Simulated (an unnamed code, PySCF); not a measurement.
This sextet lies 1.03 eV below the relaxed quartet at the level B3LYP-D3(BJ)/def2-TZVP // PBE-D3(BJ)/def2-SVP (PySCF).

Method: PBE-D3(BJ)/def2-SVP (unnamed code). No frequencies were computed at this level.

Unnamed-code input:
```yaml
crystal:
  periodic: [false, false, false]
  atoms:
    - { symbol: Mn, position_ang: [-0.000001, 0.000006, -0.000001] }
    - { symbol: C, position_ang: [1.534447, 0.134452, -1.904766] }
    - { symbol: N, position_ang: [1.917935, -0.375407, -0.750465] }
    - { symbol: N, position_ang: [0.29239, 0.56907, -1.993306] }
    - { symbol: H, position_ang: [2.222893, 0.194794, -2.759348] }
    - { symbol: H, position_ang: [2.879235, -0.695966, -0.72937] }
    - { symbol: H, position_ang: [0.042879, 0.952019, -2.897961] }
    - { symbol: C, position_ang: [-1.534471, -0.134376, 1.904752] }
    - { symbol: N, position_ang: [-1.438285, -1.11803, 1.031479] }
    - { symbol: N, position_ang: [-0.772069, 0.924459, 1.712276] }
    - { symbol: H, position_ang: [-2.222937, -0.194656, 2.759323] }
    - { symbol: H, position_ang: [-2.042311, -1.909879, 1.219701] }
    - { symbol: H, position_ang: [-0.879855, 1.653988, 2.4076] }
basis:
  gaussian: { orbitals: def2-svp }
hamiltonian:
  xc: pbe
  dispersion: d3bj
relax:
  max_steps: 150
magnetization:
  spin_polarized: true
  initial_magnetization: 5
```

Output:

```
Functional definition: PBE
1779 factors; their error is unknown
mean field evaluation 1: about -39409.7946 eV, gradient 6.5e1 eV
mean field evaluation 2: about -39363.0140 eV, gradient 1.1e2 eV
mean field evaluation 4: about -39427.4679 eV, gradient 9.6e0 eV
mean field evaluation 8: about -39427.9022 eV, gradient 2.0e-1 eV
mean field evaluation 16: about -39427.8125 eV, gradient 2.8e-4 eV
mean field -39427.81248657 eV, -1448.9453837501 hartree, gradient 6.0e-6 eV, S^2 8.757166; 0 other end points of the search recorded, 0 dependent functions left out
reference -39427.81254854 eV, -1448.9453860277 hartree; 38, 33 occupied and 107, 112 virtual orbitals, 1779 factors
relax step   1: F+E_penalty+E_count = -39428.10958567 eV  Δ(F+E_penalty+E_count) = +0.000e0 eV  max|allowed force component| = 4.699e-1 eV/Å  Δτ_max = 0.0000 Å  (35 SCF iters, accepted)
these checks for a lower state are left out or cut short: starts, cluster_reference, orbital_swaps, neighbouring_geometries, increment
1779 factors; their error is unknown
mean field -39427.87090739 eV, -1448.9475306759 hartree, gradient 2.4e-5 eV, S^2 8.757326; 0 other end points of the search recorded, 0 dependent functions left out
reference -39427.87096932 eV, -1448.9475329519 hartree; 38, 33 occupied and 107, 112 virtual orbitals, 1779 factors
relax step   2: F+E_penalty+E_count = -39428.16787820 eV  Δ(F+E_penalty+E_count) = -5.829e-2 eV  max|allowed force component| = 1.588e-1 eV/Å  Δτ_max = 0.0410 Å  (34 SCF iters, accepted)
these checks for a lower state are left out or cut short: starts, cluster_reference, orbital_swaps, neighbouring_geometries, increment
1779 factors; their error is unknown
mean field evaluation 32: about -39427.8821 eV, gradient 2.7e-1 eV
mean field -39427.88233415 eV, -1448.9479506017 hartree, gradient 2.3e-5 eV, S^2 8.757506; 0 other end points of the search recorded, 0 dependent functions left out
reference -39427.88239602 eV, -1448.9479528750 hartree; 38, 33 occupied and 107, 112 virtual orbitals, 1779 factors
relax step   3: F+E_penalty+E_count = -39428.17931931 eV  Δ(F+E_penalty+E_count) = -1.144e-2 eV  max|allowed force component| = 5.702e-2 eV/Å  Δτ_max = 0.0290 Å  (33 SCF iters, accepted)
these checks for a lower state are left out or cut short: starts, cluster_reference, orbital_swaps, neighbouring_geometries, increment
1779 factors; their error is unknown
mean field -39427.88286664 eV, -1448.9479701700 hartree, gradient 1.1e-5 eV, S^2 8.757534; 0 other end points of the search recorded, 0 dependent functions left out
reference -39427.88292852 eV, -1448.9479724441 hartree; 38, 33 occupied and 107, 112 virtual orbitals, 1779 factors
relax step   4: F+E_penalty+E_count = -39428.17990207 eV  Δ(F+E_penalty+E_count) = -5.828e-4 eV  max|allowed force component| = 3.294e-2 eV/Å  Δτ_max = 0.0062 Å  (29 SCF iters, accepted)
these checks for a lower state are left out or cut short: starts, cluster_reference, orbital_swaps, neighbouring_geometries, increment
1779 factors; their error is unknown
mean field -39427.88292594 eV, -1448.9479723493 hartree, gradient 2.5e-5 eV, S^2 8.757551; 0 other end points of the search recorded, 0 dependent functions left out
reference -39427.88298782 eV, -1448.9479746236 hartree; 38, 33 occupied and 107, 112 virtual orbitals, 1779 factors
relax step   5: F+E_penalty+E_count = -39428.18000596 eV  Δ(F+E_penalty+E_count) = -1.039e-4 eV  max|allowed force component| = 4.299e-3 eV/Å  Δτ_max = 0.0031 Å  (29 SCF iters, accepted)
1779 factors; their error is unknown
mean field evaluation 64: about -39427.8829 eV, gradient 5.7e-2 eV
mean field -39427.88292594 eV, -1448.9479723493 hartree, gradient 2.6e-5 eV, S^2 8.757551; 1 other end points of the search recorded, 0 dependent functions left out
reference -39427.88298782 eV, -1448.9479746236 hartree; 38, 33 occupied and 107, 112 virtual orbitals, 1779 factors
Total energy: -39428.18006784 eV, -1448.9588921129 hartree
Atom 0 at    -0.000007     0.000023    -0.000004 Å, force    -0.000117     0.000363    -0.000068 eV/Å
Atom 1 at     1.566578     0.137096    -1.944772 Å, force     0.000460     0.002887     0.001497 eV/Å
Atom 2 at     1.934278    -0.373694    -0.771370 Å, force     0.003110    -0.002668     0.001590 eV/Å
Atom 3 at     0.309407     0.570401    -2.013722 Å, force    -0.002905     0.000866    -0.003126 eV/Å
Atom 4 at     2.265850     0.198461    -2.812715 Å, force    -0.000661    -0.000809     0.000257 eV/Å
Atom 5 at     2.896281    -0.710150    -0.703211 Å, force     0.000302    -0.000510     0.000256 eV/Å
Atom 6 at     0.012835     0.965211    -2.907852 Å, force    -0.000525    -0.000026    -0.000387 eV/Å
Atom 7 at    -1.566518    -0.137280     1.944807 Å, force    -0.001846     0.001431    -0.002309 eV/Å
Atom 8 at    -1.454853    -1.119044     1.052253 Å, force    -0.000873    -0.004299    -0.000279 eV/Å
Atom 9 at    -0.788921     0.922614     1.732789 Å, force     0.001558     0.003327     0.002337 eV/Å
Atom 10 at    -2.265844    -0.198477     2.812719 Å, force     0.001025    -0.000324    -0.000044 eV/Å
Atom 11 at    -2.045489    -1.938874     1.201667 Å, force     0.000068    -0.000641    -0.000040 eV/Å
Atom 12 at    -0.863748     1.684188     2.409326 Å, force     0.000404     0.000404     0.000315 eV/Å
Dipole moment:     0.000015    -0.000047     0.000009 e Å
```

Cost: roughly 80 core-seconds.
